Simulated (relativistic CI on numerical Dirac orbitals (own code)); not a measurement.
# Ac¹⁷⁺: sensitivity of the levels to the model

Base calculation: Dirac-Coulomb-Breit CI, orbitals from a KLI potential per configuration, model QED (radiative potential, 1s self-energy scaled to tabulated hydrogen-like ionisation energies), unscaled Slater integrals.

CI space (outside the closed core [Kr] 4d10 4f14): 5s2 5p6 5d4, 5s2 5p6 5d3 5f, 5s2 5p5 5d5, 5s2 5p6 5d3 6s, 5s2 5p6 5d3 5g, 5s 5p6 5d5, 5s2 5p6 5d3 6p, 5s2 5p6 5d2 5f 6s, 5s2 5p6 5d2 6s 6p, 5s2 5p6 5d3 6d, 5s 5p6 5d4 5f, 5s2 5p6 5d2 6s2, 5s2 5p6 5d 5f 6s2, 5s2 5p6 5d 5g 6s2, 5s2 5p6 5d 6s2 6p, 5p6 5d6, 5p5 5d7. Double excitations out of closed p, d and f shells are left out; levels of such configurations are missing from the list, as are those of other unlisted configurations, and high levels can miss mixing partners.

Variants: (1) QED terms removed. Shifts of the energy above 5s2 5p6 5d4 3P_0, in cm⁻¹, for the lowest level and the first level of each name with at least 55 % of one term (blank where a level changes its place among those of its configuration and J or its character, or is not in the variant):

| Level | Base | Δ(1) |
| --- | --- | --- |
| 5s2 5p6 5d4 3P_0 | 0 | 0 |
| 5s2 5p6 5d4 5D_1 | 45851 | -143 |
| 5s2 5p6 5d4 5D_2 | 66548 | -169 |
| 5s2 5p6 5d4 5D_0 | 108341 | -276 |
| 5s2 5p6 5d4 3H_5 | 125649 | -281 |
| 5s2 5p6 5d4 3G_4 | 138800 | -283 |
| 5s2 5p6 5d4 3D_1 | 188396 | -411 |
| 5s2 5p6 5d4 3G_5 | 190209 | -425 |
| 5s2 5p6 5d4 1S_0 | 228670 | -365 |
| 5s2 5p6 5d4 1D_2 | 239053 | -428 |
| 5s2 5p6 5d3 6s 5F_1 | 744687 | -2009 |
| 5s2 5p6 5d3 6s 5F_3 | 794620 | -2149 |

At this charge energies of transitions that change n are usually good to better than 1 %, and those within a shell (Δn = 0) to a few per cent. Terms inside the open d or f shell come out 10 to 20 % too wide with unscaled integrals.

Ionisation energy from the two ground configurations alone: base 389.601 eV. The NIST ASD value (theoretical) is 390 eV.

LS names give the leading component of a level, which can be under half, so a name can repeat, a term be missing and a line seem to break the LS rules.

Of two timed runs behind this, the shorter took 2.8 s of wall time and the longer 3.7 s, on one thread of Arm Neoverse N1. The hosts were shared with other jobs, which can slow a run.
